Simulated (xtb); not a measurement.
xtb input:

```bash
xtb mol.xyz --gfn 2 --ohess tight --chrg 0 --uhf 1
```
mol.xyz:
```
8

Br     1.94204703    -0.44331466     0.29574984
C      0.11809722    -0.47959533     0.05416252
C     -0.68651022    -1.55203820    -0.09454791
C     -2.08783374    -1.35670218    -0.27053274
C     -2.42676068    -0.02608167    -0.30578354
Se    -0.92930247     1.08619624    -0.12138522
H     -2.82899463    -2.12722687    -0.36513710
H     -3.39719165     0.38577074    -0.49546034
```

### Question
Which total energy does the run end on?

### Answer
-16.70007 Eh (GFN2-xTB).
